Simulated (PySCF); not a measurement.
PySCF input (CCSD(T)/cc-pVDZ):

```python
from pyscf import gto, scf, mp, cc as ccmod

mol = gto.M(
    atom='''
    F    -1.21299123   -0.50470806    0.01613613
    S    -0.00574452    0.55322190    0.00745691
    F     1.22320370   -0.47879753   -0.02939285
    ''',
    basis='cc-pvdz',
    charge=0,
    spin=0,
    verbose=4,
)

mf = scf.RHF(mol)
mf.conv_tol = 1e-10
mf.max_cycle = 100
mf.kernel()
mp2 = mp.MP2(mf, frozen=7).run()
cc = ccmod.CCSD(mf, frozen=7)
cc.max_cycle = 100
cc.kernel()
et = cc.ccsd_t()
print(f'E(CCSD(T)) = {cc.e_tot + et:.9f}')
```

Output:

```
PySCF version 2.14.0

[INPUT] verbose = 4
[INPUT] num. atoms = 3
[INPUT] num. electrons = 34
[INPUT] charge = 0
[INPUT] spin (= nelec alpha-beta = 2S) = 0
[INPUT] symmetry False subgroup None
[INPUT] Mole.unit = angstrom
[INPUT] Symbol           X                Y                Z      unit          X                Y                Z       unit  Magmom
[INPUT]  1 F     -1.212991230000  -0.504708060000   0.016136130000 AA   -2.292221216199  -0.953760006261   0.030492866410 Bohr   0.0
[INPUT]  2 S     -0.005744520000   0.553221900000   0.007456910000 AA   -0.010855569517   1.045437877112   0.014091517636 Bohr   0.0
[INPUT]  3 F      1.223203700000  -0.478797530000  -0.029392850000 AA    2.311519987555  -0.904796200818  -0.055544436520 Bohr   0.0

nuclear repulsion = 112.532386232994
number of shells = 15
number of NR pGTOs = 93
number of NR cGTOs = 46
basis = cc-pvdz
ecp = {}

******** <class 'pyscf.scf.hf.RHF'> ********
method = RHF
initial guess = minao
damping factor = 0
level_shift factor = 0
DIIS = <class 'pyscf.scf.diis.CDIIS'>
diis_start_cycle = 1
diis_space = 8
diis_damp = 0
SCF conv_tol = 1e-10
SCF conv_tol_grad = None
SCF max_cycles = 100
direct_scf = True
direct_scf_tol = 1e-13
Set gradient conv threshold to 1e-05
Initial guess from minao.
init E= -596.52689704047
  HOMO = -0.226820819445994  LUMO = -0.0224025005029462  gap/eV = 5.56251
cycle= 1 E= -596.26616308612  delta_E= 0.261  |g|= 0.571  |ddm|= 1.81
  HOMO = -0.439443734668147  LUMO = 0.0552036524111736  gap/eV = 13.46004
cycle= 2 E= -596.315547984297  delta_E= -0.0494  |g|= 0.321  |ddm|= 0.582
  HOMO = -0.406470626699129  LUMO = 0.0928926899915163  gap/eV = 13.58837
cycle= 3 E= -596.332799949543  delta_E= -0.0173  |g|= 0.0478  |ddm|= 0.196
  HOMO = -0.398877006931689  LUMO = 0.103912988042085  gap/eV = 13.68161
cycle= 4 E= -596.333368523791  delta_E= -0.000569  |g|= 0.0116  |ddm|= 0.0393
  HOMO = -0.400594156010475  LUMO = 0.103858354731769  gap/eV = 13.72685
cycle= 5 E= -596.333446792314  delta_E= -7.83e-05  |g|= 0.00307  |ddm|= 0.0182
  HOMO = -0.400354836635397  LUMO = 0.103964730486856  gap/eV = 13.72323
cycle= 6 E= -596.333455061316  delta_E= -8.27e-06  |g|= 0.000666  |ddm|= 0.00699
  HOMO = -0.400265644146029  LUMO = 0.104024306968765  gap/eV = 13.72243
cycle= 7 E= -596.333455419868  delta_E= -3.59e-07  |g|= 9.17e-05  |ddm|= 0.00157
  HOMO = -0.400243810601674  LUMO = 0.104029581179664  gap/eV = 13.72198
cycle= 8 E= -596.333455424254  delta_E= -4.39e-09  |g|= 1.34e-05  |ddm|= 0.00016
  HOMO = -0.400245374641975  LUMO = 0.104027477847384  gap/eV = 13.72196
cycle= 9 E= -596.333455424349  delta_E= -9.5e-11  |g|= 2.92e-06  |ddm|= 1.96e-05
  HOMO = -0.400245129777909  LUMO = 0.104027811329076  gap/eV = 13.72197
Extra cycle  E= -596.333455424353  delta_E= -4.66e-12  |g|= 1.24e-06  |ddm|= 3.26e-06
converged SCF energy = -596.333455424353

******** <class 'pyscf.mp.mp2.RMP2'> ********
nocc = 10, nmo = 39
frozen orbitals 7
E(RMP2) = -596.835682309263  E_corr = -0.50222688490988
E(SCS-RMP2) = -596.820004224421  E_corr = -0.486548800067373
E_corr(same-spin) = -0.13398860979748
E_corr(oppo-spin) = -0.3682382751124

******** <class 'pyscf.cc.ccsd.CCSD'> ********
CC2 = 0
CCSD nocc = 10, nmo = 39
frozen orbitals 7
max_cycle = 100
direct = 0
conv_tol = 1e-07
conv_tol_normt = 1e-05
diis_space = 6
diis_start_cycle = 0
diis_start_energy_diff = 1e+09
Init t2, MP2 energy = -596.835682318955  E_corr(MP2) -0.502226894601939
Init E_corr(CCSD) = -0.502226894602538
cycle = 1  E_corr(CCSD) = -0.502473509733679  dE = -0.000246615131  norm(t1,t2) = 0.0616548
cycle = 2  E_corr(CCSD) = -0.516061263985094  dE = -0.0135877543  norm(t1,t2) = 0.0211175
cycle = 3  E_corr(CCSD) = -0.516027755900432  dE = 3.35080847e-05  norm(t1,t2) = 0.0118792
cycle = 4  E_corr(CCSD) = -0.518080759136236  dE = -0.00205300324  norm(t1,t2) = 0.00453724
cycle = 5  E_corr(CCSD) = -0.518112278684975  dE = -3.15195487e-05  norm(t1,t2) = 0.00127774
cycle = 6  E_corr(CCSD) = -0.51799432565976  dE = 0.000117953025  norm(t1,t2) = 0.000540565
cycle = 7  E_corr(CCSD) = -0.517987536190975  dE = 6.78946878e-06  norm(t1,t2) = 0.000170299
cycle = 8  E_corr(CCSD) = -0.517997945278852  dE = -1.04090879e-05  norm(t1,t2) = 5.22073e-05
cycle = 9  E_corr(CCSD) = -0.517997385087431  dE = 5.60191421e-07  norm(t1,t2) = 1.94271e-05
cycle = 10  E_corr(CCSD) = -0.517997380351798  dE = 4.73563255e-09  norm(t1,t2) = 6.31549e-06
CCSD converged
E(CCSD) = -596.851452804705  E_corr = -0.5179973803517981
CCSD(T) correction = -0.0109874933400719
E(CCSD(T)) = -596.862440298
```
